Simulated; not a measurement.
Saddle point of CH9BN2, closed shell (CH₆BN ([BH2][NH][CH3]) + NH₃ → BNH₄ ([BH2][NH2]) + CH₅N ([CH3][NH2]) (still joined by a long B–N bond); bonds formed: N2–H6; dative contacts that become bonds: B1–N7; bonds broken: H6–N7; bonds weakened to dative contacts: B1–N2), PBE0-D4/def2-TZVP structure:

```
13
angstrom
B -0.1705 0.8133 0.6751
N 0.5917 -0.4654 0.1069
C -0.1262 -1.7206 -0.0264
H 0.4654 1.3727 1.5373
H -1.3175 0.5601 0.9603
H 0.5118 0.4480 -0.8549
N -0.0617 1.5837 -0.7280
H 1.5053 -0.6109 0.5158
H -0.3928 -2.1487 0.9454
H -1.0562 -1.5460 -0.5710
H 0.4603 -2.4574 -0.5823
H 0.5135 2.4139 -0.7515
H -0.9230 1.7571 -1.2270
```

Energies are electronic, without zero-point energy. Barriers and step energies count from the start structure reached by relaxing down the imaginary mode; all methods use the PBE0-D4 structures, on which another method's saddle can fall below an end. Computed with an electronic-structure code (basis: def2-TZVPP, with def2-QZVPP for the basis limit); correlated methods freeze the cores. B3LYP uses VWN-RPA correlation. Extrapolation: Hartree–Fock as exp(−7.88 √X), correlation as X^−2.97.

| method | barrier (kJ/mol) | step energy (kJ/mol) |
| --- | --- | --- |
| SPW92 | ? | -18.0 |
| PBE-D4 | 52.4 | -15.2 |
| BLYP-D4 | ? | -15.5 |
| r2SCAN-D4 | 60.7 | -17.1 |
| B97M-V | 75.8 | -15.6 |
| PBE0-D4 | 61.9 | -16.4 |
| B3LYP-D4 | 69.2 | -16.4 |
| r2SCAN0-D4 | 67.4 | -17.5 |
| BHLYP-D4 | 82.1 | -17.4 |
| CAM-B3LYP-D4 | 69.7 | -17.7 |
| wB97X-V | ? | -17.9 |
| wB97M-V | 70.1 | -17.8 |
| B2PLYP | 70.7 | -16.8 |
| PBE-QIDH | 68.1 | -17.8 |
| RPA on PBE | 69.2 | -18.7 |
| HF | 110.2 | -15.9 |
| MP2 | 66.0 | -19.2 |
| CCSD | 78.0 | -18.8 |
| CCSD(T) | 71.6 | -19.0 |

Fill in the withheld barriers. (An estimate is asked for; the value comes from the calculation.)

The calculation gives: wB97X-V 70.0; SPW92 36.8; BLYP-D4 62.6 kJ/mol. Each is the energy of the saddle less that of the start structure, by the same method.

For comparison, the barrier by CCSD(T) at an estimated basis limit (MP2 extrapolated from triple and quadruple zeta, plus CCSD(T) − MP2 in triple zeta) is 72.1 kJ/mol.

The T1 diagnostic stays at or below 0.010.

Labels in which every atom is bracketed show which atoms are joined, not bond orders.

For scale, one of the runs: CCSD(T)/def2-TZVPP, 250 basis functions (an equivalent command: `dft run in.yaml --threads 4`). Hardware: 4 CPU threads, shared host. Wall time 120 s; peak host memory 5.6 GiB.
